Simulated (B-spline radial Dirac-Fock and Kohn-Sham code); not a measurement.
Np⁵⁺: photoemission with 187 eV photons

System: Np⁵⁺, configuration [Rn] 5f2.

Calculated with a radial atomic solver, using a relativistic central-field model (Hartree-Slater potential of the initial state, Latter tail, multipole expansion of the photon field, Dirac-Fock thresholds). The asymmetry parameter β is from the dipole term alone. Kinetic energies are from the vacuum level. Open shells are spread statistically over j, without multiplet splitting.

| subshell | electrons | binding (eV) | kinetic (eV) | σ (kb) | β |
| --- | --- | --- | --- | --- | --- |
| 5d3/2 | 4 | 177.3 | 9.69 | 460 | 1.16 |
| 5d5/2 | 6 | 168.4 | 18.61 | 483 | 1.63 |
| 5f5/2 | 0.86 | 63.44 | 123.6 | 12.6 | 1.72 |
| 5f7/2 | 1.14 | 62.38 | 124.6 | 13.2 | 1.67 |
| 6s | 2 | 111.5 | 75.55 | 41.9 | 0.53 |
| 6p1/2 | 2 | 87.58 | 99.42 | 58.1 | 0.59 |
| 6p3/2 | 4 | 75.63 | 111.4 | 116 | -0.30 |

Branching ratios of the spin-orbit partners (statistical value in brackets): 5d 1.05 (1.50), 5f 1.05 (1.33), 6p 2.00 (2.00).

At such low photon energies correlation between channels can change these cross sections by tens of per cent.

Run: 14 s of CPU time on 1 thread of AMD EPYC 7R43 64-Core Processor (shared host), peak memory 0.45 GiB.
